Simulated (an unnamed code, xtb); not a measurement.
One start relaxed at several levels (xtb for GFN2-xTB, else the unnamed code in def2-TZVP with def2 ECPs; the unnamed code runs unrestricted): [Ru(O)4]+ (intended: bonds Ru1–O2, Ru1–O3, Ru1–O4, Ru1–O5), all coordinates scaled by 0.88.

```xyz
5

Ru     0.0000     0.0000     0.0000
O     -0.8489     0.2703    -1.0945
O      0.9722     1.0176     0.1037
O      0.6389    -1.2429    -0.1961
O     -0.7623    -0.0451     1.1868
```
Charge +1, spin multiplicity 2.

Bonds are judged by distance (1.2 times the sum of covalent radii, 1.32 for bridging hydrogen, 1.5 where pieces are held stiffly; atoms across a flat four-ring of two O, N, S or halogen bridges, and doubly bridged s-block atoms, are not joined).

The multiplicity alone is fixed; the levels may sit in different spatial states.

```tsv
level	first stationary point	lowering from it (kcal/mol)	final structure	point group	O–Ru bonds (Å)	lowest mode (cm⁻¹)	rough cost (core-s, shared machine)
GFN2-xTB	minimum	0.0	same bonds	Td	1.607	237	-
PBE-D3(BJ)	minimum	0.0	same bonds	C2v	1.673 to 1.740	230	200
```

Spin–orbit coupling is left out, which matters for heavy atoms. The multiplicity was held at 2; other spin states were not compared, and one may lie lower.
GFN2-xTB: This xTB method has no spin polarisation; the multiplicity only sets the occupations.
PBE-D3(BJ): Another start of this set ends 1.39 kcal/mol lower at this level (bonds 1 O–O, 4 O–Ru; C2).
PBE-D3(BJ): At the end point <S²> = 0.80.
